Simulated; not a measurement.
Md+, configuration [Rn] 5f13 7s1. Method: Dirac Kohn-Sham, BLYP, spin-unpolarised, spherical densities, point nucleus; open shells fill j = l - 1/2 first; computed with a radial shooting solver on a logarithmic mesh with Libxc functionals.

Spin-orbit splittings of the eigenvalues, e(l+1/2) - e(l-1/2), with zeta = 2 splitting/(2l+1) and mean radii in bohr:

| shell | occ. | splitting (eV) | zeta (eV) | <r> j=l-1/2 | <r> j=l+1/2 |
|---|---|---|---|---|---|
| 2p | 6 | 6172 | 4114 | 0.03875 | 0.05031 |
| 3p | 6 | 1457 | 971.2 | 0.1188 | 0.1394 |
| 3d | 10 | 277.0 | 110.8 | 0.1196 | 0.1255 |
| 4p | 6 | 397.3 | 264.8 | 0.2712 | 0.3104 |
| 4d | 10 | 69.93 | 27.97 | 0.3037 | 0.3149 |
| 4f | 14 | 19.54 | 5.583 | 0.2971 | 0.3024 |
| 5p | 6 | 103.9 | 69.25 | 0.5723 | 0.6546 |
| 5d | 10 | 15.25 | 6.101 | 0.7142 | 0.7423 |
| 5f | 13 | 2.139 | 0.6111 | 1.068 | 1.115 |
| 6p | 6 | 15.56 | 10.37 | 1.375 | 1.672 |

Timing: the run behind this needed 0.29 s on one thread (processor not recorded).
